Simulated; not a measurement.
Reactions of C2H9BSi (`CB(C)[SiH3]`).

Isolated molecules relaxed with PBE0-D4/def2-TZVP; ΔE leaves out vibrations. CCSD(T)/CBS is the MP2 limit (def2-TZVPP, def2-QZVPP) plus CCSD(T) − MP2 in def2-TZVPP, frozen cores. This one scheme is used for every species, atoms too. Functionals use def2-TZVPP. No spin–orbit coupling; open shells (•) take unrestricted orbitals. Spin–orbit coupling would lower the free atoms: a little for B, C, Si. One conformer a species, not always the lowest.

| reaction | CCSD(T)/CBS(def2) (eV) |
| --- | --- |
| `CB(C)[SiH3]` + `CC(F)S` → `CC(F)S[SiH3]` + `CBC` | ? |
| `CB(C)[SiH3]` + `O[SiH2]N[SiH3]` → `[SiH3]N[SiH2]O[SiH3]` + `CBC` | -1.29 |
| `CB(C)[SiH3]` → B• + 2 C• + 9 H• + Si• | 47.72 |
| `CB(C)[SiH3]` + `[SiH3]BCl` → `[SiH3][SiH2]BCl` + `CBC` | -0.30 |
| `CB(C)[SiH3]` → `C[B]C`• + `[SiH3]`• | ? |
| `CB(C)[SiH3]` + H₂O → `CB(O)[SiH3]` + CH₄ | -1.43 |
| `CB(C)[SiH3]` + H–F → `CB(C)F` + SiH₄ | -1.78 |
| `CB(C)[SiH3]` + NH₃ → `CB(N)[SiH3]` + CH₄ | ? |
| `CB(C)[SiH3]` + `F[SiH]([SiH3])Cl` → `C[SiH2][SiH](F)Cl` + `CB[SiH3]` | 0.09 |
| `CB(C)[SiH3]` → `CB[SiH3]` + `[CH2]` (triplet) | 5.04 |

Task: Fill in the missing values. (An estimate is asked.)

Result: The calculation gave: `CB(C)[SiH3]` + `CC(F)S` → `CC(F)S[SiH3]` + `CBC`: -0.72 eV; `CB(C)[SiH3]` → `C[B]C`• + `[SiH3]`•: +3.80 eV; `CB(C)[SiH3]` + NH₃ → `CB(N)[SiH3]` + CH₄: -1.46 eV.

Largest T1 diagnostic: 0.015, for `[SiH3]`•.

Wall times of runs on species here (2 to 14 atoms): PBE0-D4/def2-TZVPP single point (22 runs), 0.15 to 7 s each on 2 to 4 threads, plus one NVIDIA H100 GPU for one of the runs; PBE0-D4/def2-TZVP vibrational analysis (18 runs), 0.8 s to 4.3 min each on 2 to 4 threads. They ran on various AMD EPYC, Arm Neoverse and Intel Xeon processors (where recorded). Some hosts and some GPUs were shared with other jobs. The program was a development build.
